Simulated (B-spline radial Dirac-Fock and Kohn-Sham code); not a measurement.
**Satellites and hypersatellites of the K lines of Cf⁴⁺**

System: the Cf⁴⁺ ion, [Rn] 5f8.

Method: Dirac-Fock ΔSCF + Breit + QED. Computed with a radial B-spline solver. Each two-hole energy is an average over J within one jj subconfiguration, not an observable level; in light atoms, where LS coupling holds, the j-resolved values are not observed lines, and for a K spectator the Kα1 hypersatellite is nearly forbidden. Electron correlation is not included.

Lines without a spectator: Kα2 (K-L2) 109826.9 eV, Kα1 (K-L3) 115028.9 eV, Kβ3 (K-M2) 128579.6 eV, Kβ1 (K-M3) 129807.8 eV. Shifts in eV with one spectator hole (a dash: not computed, or left out as unreliable):

```csv
spectator hole,Kα2,Kα1,Kβ3,Kβ1
K (1s),+1576.1,+1807.2,+2076.3,+2132.4
L2 (2p1/2),+231.6,+346.8,–,+576.6
L3 (2p3/2),+115.7,+148.9,+330.4,–
M2 (3p1/2),–,+61.3,+99.5,+120.0
M3 (3p3/2),+20.41,–,+64.0,+68.8
M4 (3d3/2),+5.41,+3.79,–,–
M5 (3d5/2),-1.13,+5.28,–,–
```
